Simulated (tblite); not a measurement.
Task: Write Cartesian coordinates for `C#Cc1pc(C)oc1C#N` as optimised with GFN2-xTB.

Result: 
```xyz
14
C7H4NOP angstrom
C     -2.677    2.553    0.114
C     -1.796    1.739    0.048
C     -0.746    0.818   -0.067
P      0.585    0.923   -1.245
C      1.199   -0.536   -0.556
C      2.432   -1.277   -0.936
O      0.485   -1.052    0.448
C     -0.599   -0.305    0.726
C     -1.467   -0.707    1.752
N     -2.196   -1.012    2.585
H     -3.455    3.253    0.188
H      2.211   -2.334   -1.079
H      3.181   -1.198   -0.148
H      2.843   -0.865   -1.854
```

Any rigid rotation of these coordinates is as good. Atoms count from 1 in this order. The 2 C–P bonds span 1.726 Å (P4–C5, aromatic) to 1.780 Å (C3–P4, aromatic), a spread of 0.054 Å. The 5-membered ring C3–P4–C5–O7–C8 has internal angles of 87.2° to 115.9°; it is planar, 0.00 Å rms from its mean plane, widest ring torsion 0°. P4 (phosphorus bonded to 2 C) is bent (angle 87.2°). The 10 heavy atoms lie in one plane (0.006 Å rms).

Bonds between heavy atoms (Å): C1≡C2 1.202, C2–C3 1.402, C3–P4 1.780, P4–C5 1.726, C5–C6 1.488, C5–O7 1.336, O7–C8 1.344, C8–C9 1.403, C9≡N10 1.147, C3–C8 1.383.

Structure optimised with GFN2-xTB, isolated species.

Point group: near Cs, missed by 0.33 Å at most; the miss may be what the optimiser left on a soft mode. Its GFN2-xTB frequencies are all real (lowest 69 cm⁻¹).

All values are computed, not measured.
